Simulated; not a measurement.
Task: Coulomb parameter of the 6d shell of the dubnium ion Db2+ in the model configuration [Rn] 5f14 6d1 7s1 7p1, as a second difference U = [E(n + 1) + E(n - 1) - 2 E(n)] / (1)^2 with all orbitals relaxed. "Bare": the charge of the atom changes with n. "Screened": the 7p shell takes up the change at fixed total charge, which measures U(6d,6d) + U(7p,7p) - 2 U(6d,7p). Method: Dirac Kohn-Sham, PBE, spin-unpolarised, spherical densities, point nucleus; open shells are shared between the two j in proportion to 2j + 1; computed with a radial shooting solver on a logarithmic mesh with Libxc functionals. Estimate both.

Result: U(bare) = 9.649 eV, U(screened by 7p) = 1.152 eV.

Cost: 5 timed runs behind this needed 0.33 to 0.37 s of wall time each (median 0.36 s), on one thread (processor not recorded).
